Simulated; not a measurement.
C₁₁H₃₉O₂₀Sn₁₂⁺ (started as a model of: [(RSn)12O14(OH)6]2+, R = Me). The state is a singlet with charge 1. Geometry PBE-D4/def2-SVP, basis def2-SVP.

| run | HOMO (eV) | LUMO (eV) |
| --- | --- | --- |
| A | -8.02 | -4.05 |
| B | -7.06 | -4.79 |
| C | -7.87 | -4.25 |
| D | -7.25 | -4.66 |

In the def2 sets Sn takes a core potential; there is no spin–orbit coupling. B3LYP takes the VWN-RPA correlation. Single mean-field runs in def2-SVP are fitted with def2-universal-jkfit.

Task: The runs used B3LYP, PBE, PBE0, r2SCAN. Estimate which is which.

Result: A PBE0 (25 % exact exchange); B PBE (0 % exact exchange); C B3LYP (20 % exact exchange); D r2SCAN (0 % exact exchange). Exact exchange lowers occupied and raises empty levels; among semilocal functionals meta-GGAs tend to open the gap a little, and such runs are hard to tell apart. The gap grows from 2.27 eV (PBE) to 3.97 eV (PBE0).

Time and hardware: 4 timed runs behind this (inputs of 82 atoms) needed 8 to 13 s of wall time each, on one NVIDIA H100 GPU, with 11 threads of AMD EPYC 7R13. For example: PBE-D4/def2-SVP single point, 8.5 s. The hosts were shared, so the times are rough. The program was a development build.
